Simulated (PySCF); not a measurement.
C2H5ClO2Si, SMILES C=C(Cl)[SiH](O)O.

Geometry optimised at PBE0-D3(BJ)/def2-SVP. The structure was generated by enumeration, and PubChem lists no compound with its InChIKey, so it may never have been made. One conformer was computed; it need not be the lowest.

Vertical ionisation energy (IE) and electron affinity (EA) in eV. Rows of orbital energies are one-electron estimates. Where ΔSCF, EOM or ADC give a negative EA the extra electron is unbound and the value depends on the basis.

```json
[
 {"level": "−ε(HOMO), −ε(LUMO), r2SCAN/def2-TZVP (PySCF)", "IE": "6.67", "EA": "1.55"},
 {"level": "−ε(HOMO), −ε(LUMO), PBE/def2-TZVP (PySCF)", "IE": "6.43", "EA": "1.73"}
]
```
